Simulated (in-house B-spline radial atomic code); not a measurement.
Ionisation energies with and without relativity, with size and susceptibility from the Dirac run. Dirac energy differences include first-order Breit, QED and recoil terms. NIST's values go from ground level to ground level; the uncertainty of those that are theory runs from under 0.1 % in few-electron ions to several per cent in heavy many-electron ones. Computed with an all-electron radial atomic-structure program (B-spline basis): non-relativistic Hartree-Fock and Dirac-Hartree-Fock, averages of the configuration (point nuclei without relativity, finite nuclei with it).

For ions that NIST doesn't list, the configuration is carried over from the isoelectronic series.

Some pairs differ by more than the removed electron.

```json
{"ion": "Al+", "configuration": "[Ne] 3s2", "configuration after": "[Ne] 3s1", "ionisation non-relativistic (eV)": "17.523", "ionisation Dirac Breit and QED (eV)": "17.551", "tabulated value (eV)": "18.82855", "radius at density 0.001 (bohr)": "3.938", "diamagnetic susceptibility (10⁻⁶ cm³/mol)": "-13.641"}
{"ion": "Cl+", "configuration": "[Ne] 3s2 3p4", "configuration after": "[Ne] 3s2 3p3", "ionisation non-relativistic (eV)": "24.320", "ionisation Dirac Breit and QED (eV)": "24.303", "tabulated value (eV)": "23.81364", "radius at density 0.001 (bohr)": "3.566", "diamagnetic susceptibility (10⁻⁶ cm³/mol)": "-16.374"}
{"ion": "Zn+", "configuration": "[Ar] 3d10 4s1", "configuration after": "[Ar] 3d10", "ionisation non-relativistic (eV)": "16.556", "ionisation Dirac Breit and QED (eV)": "16.835", "tabulated value (eV)": "17.96439", "radius at density 0.001 (bohr)": "3.671", "diamagnetic susceptibility (10⁻⁶ cm³/mol)": "-17.718"}
{"ion": "Ru+", "configuration": "[Kr] 4d7", "configuration after": "[Kr] 4d6", "ionisation non-relativistic (eV)": "16.487", "ionisation Dirac Breit and QED (eV)": "16.173", "tabulated value (eV)": "16.76", "radius at density 0.001 (bohr)": "3.762", "diamagnetic susceptibility (10⁻⁶ cm³/mol)": "-29.274"}
{"ion": "Fr+", "configuration": "[Xe] 4f14 5d10 6s2 6p6", "configuration after": "[Xe] 4f14 5d10 6s2 6p5", "ionisation non-relativistic (eV)": "21.025", "ionisation Dirac Breit and QED (eV)": "21.497", "tabulated value (eV)": "22.4", "radius at density 0.001 (bohr)": "4.217", "diamagnetic susceptibility (10⁻⁶ cm³/mol)": "-51.99"}
{"ion": "Ra+", "configuration": "[Rn] 7s1", "configuration after": "[Xe] 4f14 5d10 6s2 6p6", "ionisation non-relativistic (eV)": "8.544", "ionisation Dirac Breit and QED (eV)": "9.436", "tabulated value (eV)": "10.14718", "radius at density 0.001 (bohr)": "4.824", "diamagnetic susceptibility (10⁻⁶ cm³/mol)": "-64.513"}
{"ion": "Pa+", "configuration": "[Rn] 5f2 7s2", "configuration after": "[Rn] 5f2 6d1", "ionisation non-relativistic (eV)": "7.326", "ionisation Dirac Breit and QED (eV)": "11.390", "tabulated value (eV)": "11.9", "radius at density 0.001 (bohr)": "5.135", "diamagnetic susceptibility (10⁻⁶ cm³/mol)": "-69.835"}
{"ion": "Hs+", "configuration": "[Rn] 5f14 6d5 7s2", "configuration after": "[Rn] 5f14 6d5 7s1", "ionisation non-relativistic (eV)": "12.922", "ionisation Dirac Breit and QED (eV)": "17.543", "tabulated value (eV)": "18.2", "radius at density 0.001 (bohr)": "4.344", "diamagnetic susceptibility (10⁻⁶ cm³/mol)": "-57.212"}
{"ion": "Mt+", "configuration": "[Rn] 5f14 6d6 7s2", "configuration after": "[Rn] 5f14 6d5 7s2", "ionisation non-relativistic (eV)": "-", "ionisation Dirac Breit and QED (eV)": "19.054", "tabulated value (eV)": "-", "radius at density 0.001 (bohr)": "4.265", "diamagnetic susceptibility (10⁻⁶ cm³/mol)": "-56.748"}
{"ion": "Og+", "configuration": "[Rn] 5f14 6d10 7s2 7p5", "configuration after": "[Rn] 5f14 6d10 7s2 7p4", "ionisation non-relativistic (eV)": "17.750", "ionisation Dirac Breit and QED (eV)": "19.439", "tabulated value (eV)": "-", "radius at density 0.001 (bohr)": "4.524", "diamagnetic susceptibility (10⁻⁶ cm³/mol)": "-67.097"}
```

Timing: 39 timed runs behind this needed 0.03 to 2.6 s of wall time each (median 0.8 s), on one thread (processor not recorded).
